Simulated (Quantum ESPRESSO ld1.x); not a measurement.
All-electron atom: Po III in [Xe] 4f14 5d8 6s2 6p2 5f2 (not the ground configuration).

All-electron calculation, Dirac Kohn-Sham, exchange-only B88, spin-unpolarised, spherical densities, point nucleus; open shells are shared between the two j in proportion to 2j + 1. Program: ld1.x of Quantum ESPRESSO 7.5.

Energy parts (eV):
| part | energy |
|---|---|
| total | -605172 |
| kinetic | 711540 |
| electron-nucleus | -1534889 |
| Hartree | 229123 |
| exchange | -10946 |

Orbitals (lengths in bohr, moments of r in powers of bohr; <r^-3> diverges for s and p1/2; r(max) is where P^2 peaks):
[
 {"orbital": "1s1/2", "occ.": "2", "eigenvalue (eV)": "-93158.2", "r(max)": "0.009467", "<r^-3>": "-", "<r>": "0.01553"},
 {"orbital": "2s1/2", "occ.": "2", "eigenvalue (eV)": "-16826.5", "r(max)": "0.05545", "<r^-3>": "-", "<r>": "0.06464"},
 {"orbital": "2p1/2", "occ.": "2", "eigenvalue (eV)": "-16173.3", "r(max)": "0.04040", "<r^-3>": "-", "<r>": "0.05291"},
 {"orbital": "2p3/2", "occ.": "4", "eigenvalue (eV)": "-13715.6", "r(max)": "0.04835", "<r^-3>": "25480", "<r>": "0.06208"},
 {"orbital": "3s1/2", "occ.": "2", "eigenvalue (eV)": "-4109.05", "r(max)": "0.1561", "<r^-3>": "-", "<r>": "0.1681"},
 {"orbital": "3p1/2", "occ.": "2", "eigenvalue (eV)": "-3814.15", "r(max)": "0.1452", "<r^-3>": "-", "<r>": "0.1587"},
 {"orbital": "3p3/2", "occ.": "4", "eigenvalue (eV)": "-3261.91", "r(max)": "0.1612", "<r^-3>": "6078", "<r>": "0.1754"},
 {"orbital": "3d3/2", "occ.": "4", "eigenvalue (eV)": "-2781.37", "r(max)": "0.1249", "<r^-3>": "1070", "<r>": "0.1521"},
 {"orbital": "3d5/2", "occ.": "6", "eigenvalue (eV)": "-2664.78", "r(max)": "0.1293", "<r^-3>": "863.9", "<r>": "0.1571"},
 {"orbital": "4s1/2", "occ.": "2", "eigenvalue (eV)": "-981.549", "r(max)": "0.3499", "<r^-3>": "-", "<r>": "0.3698"},
 {"orbital": "4p1/2", "occ.": "2", "eigenvalue (eV)": "-852.827", "r(max)": "0.3471", "<r^-3>": "-", "<r>": "0.3703"},
 {"orbital": "4p3/2", "occ.": "4", "eigenvalue (eV)": "-715.747", "r(max)": "0.3793", "<r^-3>": "1517", "<r>": "0.4052"},
 {"orbital": "4d3/2", "occ.": "4", "eigenvalue (eV)": "-507.063", "r(max)": "0.3695", "<r^-3>": "244.3", "<r>": "0.4078"},
 {"orbital": "4d5/2", "occ.": "6", "eigenvalue (eV)": "-481.488", "r(max)": "0.3792", "<r^-3>": "192.4", "<r>": "0.4188"},
 {"orbital": "4f5/2", "occ.": "6", "eigenvalue (eV)": "-209.973", "r(max)": "0.3323", "<r^-3>": "43.61", "<r>": "0.4255"},
 {"orbital": "5s1/2", "occ.": "2", "eigenvalue (eV)": "-204.091", "r(max)": "0.7520", "<r^-3>": "-", "<r>": "0.8051"},
 {"orbital": "4f7/2", "occ.": "8", "eigenvalue (eV)": "-203.981", "r(max)": "0.3367", "<r^-3>": "41.23", "<r>": "0.4314"},
 {"orbital": "5p1/2", "occ.": "2", "eigenvalue (eV)": "-158.420", "r(max)": "0.7840", "<r^-3>": "-", "<r>": "0.8518"},
 {"orbital": "5p3/2", "occ.": "4", "eigenvalue (eV)": "-130.544", "r(max)": "0.8576", "<r^-3>": "306.2", "<r>": "0.9351"},
 {"orbital": "5d3/2", "occ.": "3.2", "eigenvalue (eV)": "-65.2368", "r(max)": "0.9675", "<r^-3>": "36.62", "<r>": "1.110"},
 {"orbital": "5d5/2", "occ.": "4.8", "eigenvalue (eV)": "-61.4763", "r(max)": "0.9944", "<r^-3>": "28.41", "<r>": "1.143"},
 {"orbital": "6s1/2", "occ.": "2", "eigenvalue (eV)": "-40.2116", "r(max)": "1.695", "<r^-3>": "-", "<r>": "1.866"},
 {"orbital": "6p1/2", "occ.": "0.666667", "eigenvalue (eV)": "-28.5719", "r(max)": "1.897", "<r^-3>": "-", "<r>": "2.131"},
 {"orbital": "6p3/2", "occ.": "1.33333", "eigenvalue (eV)": "-24.4994", "r(max)": "2.097", "<r^-3>": "44.17", "<r>": "2.356"},
 {"orbital": "7s1/2", "occ.": "0", "eigenvalue (eV)": "-12.1572", "r(max)": "3.950", "<r^-3>": "-", "<r>": "4.260"},
 {"orbital": "6d3/2", "occ.": "0", "eigenvalue (eV)": "-11.6609", "r(max)": "2.949", "<r^-3>": "3.271", "<r>": "3.441"},
 {"orbital": "6d5/2", "occ.": "0", "eigenvalue (eV)": "-11.3252", "r(max)": "3.037", "<r^-3>": "2.561", "<r>": "3.535"},
 {"orbital": "7p1/2", "occ.": "0", "eigenvalue (eV)": "-9.3047", "r(max)": "4.644", "<r^-3>": "-", "<r>": "5.004"},
 {"orbital": "7p3/2", "occ.": "0", "eigenvalue (eV)": "-8.5194", "r(max)": "5.057", "<r^-3>": "8.846", "<r>": "5.406"},
 {"orbital": "5f5/2", "occ.": "0.857143", "eigenvalue (eV)": "-7.6318", "r(max)": "2.098", "<r^-3>": "0.8576", "<r>": "3.084"},
 {"orbital": "5f7/2", "occ.": "1.14286", "eigenvalue (eV)": "-7.5264", "r(max)": "2.161", "<r^-3>": "0.7819", "<r>": "3.151"},
 {"orbital": "6f5/2", "occ.": "0", "eigenvalue (eV)": "-3.9666", "r(max)": "7.967", "<r^-3>": "0.2313", "<r>": "8.209"},
 {"orbital": "6f7/2", "occ.": "0", "eigenvalue (eV)": "-3.9372", "r(max)": "8.053", "<r^-3>": "0.2189", "<r>": "8.272"}
]

The highest occupied level is 5f7/2 at -7.526 eV. The configuration is held as typed, so some empty levels lie below it. The density falls to 0.001 e/bohr^3 at r = 4.63 bohr.

Cost: the calculation behind this took 1.5 s of wall time on one thread (processor not recorded).
